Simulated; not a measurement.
A set of 12 reactions (redistribution), with CCSD(T)/CBS values in kJ/mol:

| reaction | ΔE |
| --- | --- |
| `C[B](F)[SnH3]` + `[OH][GeH2][CH2]Cl` → `[OH][GeH2][SnH3]` + `CB(F)CCl` | -67.6 |
| `CS[SiH2][SiH3]` + `BNC[CH2][AlH2]` → `BN[SiH2][SiH3]` + `CSC[CH2][AlH2]` | -23.1 |
| `B[NH][AlH2]` + `C[SiH2][SiH2][SiH2]F` → `C[SiH2]B[NH][AlH2]` + `F[SiH2][SiH3]` | 39.7 |
| `[BH2][GeH2][Cl]` + `C[O][Mo]([OH])([F])([F])([F])[F]` → `[BH2][GeH2][F]` + `C[O][Mo]([OH])([F])([F])([F])[Cl]` | 28.6 |
| `CN(C)B(F)S` + `CC(C)[O][Sn][F]` → `CC(C)OB(F)S` + `C[N](C)[Sn][F]` | 10.9 |
| `[F][Sn]([F])([F])[O][SiH3]` + `C[SiH2][SiH](N)O` → `N[SiH](O)[SiH2][SiH3]` + `C[O][Sn]([F])([F])[F]` | 186.5 |
| `[SiH3]O[SiH2][SiH3]` + `CC[SiH2]I` → `[SiH3]C[SiH2]I` + `CO[SiH2][SiH3]` | 144.8 |
| `[F][GeH]([F])[Cl]` + `[F][GeH2][CH2][GeH3]` → `[F][GeH]([F])[GeH3]` + `[F][GeH2][CH2]Cl` | 119.4 |
| `CB(N)Cl` + `[SiH3][SiH2][InH2]` → `CB(N)[SiH2][SiH3]` + `[Cl][InH2]` | 8.8 |
| `C[O][Sn][Cl]` + `[OH][Mo]([F])([F])(=[S])[Cl]` → `C[O][Sn][F]` + `[OH][Mo]([F])(=[S])([Cl])[Cl]` | 29.3 |
| `B[SiH2]O[SiH2]F` + `CC[SiH2]F` → `F[SiH2][SiH2]F` + `B[SiH2]OCC` | 234.3 |
| `C[O][Sn][Cl]` + `CC1=CC(C)=[O+][B-](O)(F)O1` → `CC1=CC(C)=[O+][Sn-]([Cl])[O]1` + `COB(O)F` | -86.0 |

Gas-phase electronic energies from the program, PBE0-D4/def2-TZVP geometries. CCSD(T)/CBS is the MP2 limit (def2-TZVPP, def2-QZVPP) plus CCSD(T) − MP2 in def2-TZVPP, frozen cores. This one scheme is used for every species. DFT in def2-TZVPP. B3LYP here is the variant with VWN-RPA as its local correlation; programs differ in this. Elements past krypton have def2 core potentials. For Ge, I, In, Mo, Sn outer-core shells are correlated without core-valence functions, which leaves a few kJ/mol of doubt a bond. Scalar relativity is left out up to krypton. One conformer a species, not always the lowest. Close contacts that the SMILES don't draw, and that count in the energies: Al···N 2.27 Å in `BNC[CH2][AlH2]`; Al···S 2.49 Å in `CSC[CH2][AlH2]`.

Give the mean, mean absolute and largest difference (level minus CCSD(T)/CBS, kJ/mol) for: PBE0-D4, B3LYP-D4, ωB97M-V, B2PLYP, PBE, PBE0, HF/def2-TZVPP, SCS-MP2/def2-TZVPP, CCSD/def2-TZVPP, CCSD(T)/def2-TZVPP, HF/def2-QZVPP, MP2/def2-QZVPP, MP2/CBS(def2), CCSD/CBS(def2). (Best estimate.)

The calculation gave: 
| level | mean | mean absolute | largest |
| --- | --- | --- | --- |
| PBE0-D4 | -2.3 | 8.8 | -21.2 |
| B3LYP-D4 | -2.5 | 5.7 | -13.2 |
| ωB97M-V | 1.9 | 4.1 | 13.0 |
| B2PLYP | -0.7 | 2.4 | -6.1 |
| PBE | -5.6 | 12.9 | -33.3 |
| PBE0 | -2.2 | 9.8 | -20.6 |
| HF/def2-TZVPP | 4.1 | 10.4 | 24.3 |
| SCS-MP2/def2-TZVPP | 1.2 | 4.2 | 8.8 |
| CCSD/def2-TZVPP | 2.3 | 3.1 | 9.7 |
| CCSD(T)/def2-TZVPP | 1.0 | 3.0 | 6.4 |
| HF/def2-QZVPP | 3.8 | 10.7 | 22.0 |
| MP2/def2-QZVPP | 1.2 | 6.9 | -19.0 |
| MP2/CBS(def2) | 0.9 | 7.3 | -20.6 |
| CCSD/CBS(def2) | 1.2 | 2.0 | 6.4 |

The largest T1 diagnostic in the set is 0.025, for `C[O][Mo]([OH])([F])([F])([F])[Cl]` (customary mark 0.02).

CCSD(T)/CBS is a level of theory with its own doubt, and the functionals carry their triple-zeta basis error, so these figures describe this set and don't rank the functionals.

Wall-clock times of runs on species here (4 to 18 atoms): PBE0-D4/def2-TZVPP single point (47 runs), 0.8 to 9 s each on 2 to 8 threads, plus one NVIDIA H100 GPU for 9 of the runs; B97M-V/def2-TZVPP single point (28 runs), 2.2 to 16 s each on 2 to 8 threads, plus one NVIDIA H100 GPU for 4 of the runs; wB97M-V/def2-TZVPP single point (47 runs), 3 to 19 s each on 2 to 8 threads, plus one NVIDIA H100 GPU for 9 of the runs; MP2/def2-QZVPP single point (42 runs), 3.4 to 39 s each on 2 to 8 threads, plus one NVIDIA H100 GPU for 11 of the runs; PBE0-D4/def2-TZVP relaxation (47 runs), 4 s to 4.5 min each on 2 to 8 threads, plus one NVIDIA H100 GPU for 12 of the runs; PBE0-D4/def2-TZVP vibrational analysis (26 runs), 5.5 s to 3.8 min each on 2 to 8 threads, plus one NVIDIA H100 GPU for 4 of the runs. They ran on various AMD EPYC, Arm Neoverse and Intel Xeon processors (where recorded). Some hosts and some GPUs were shared with other jobs. The program was a development build.
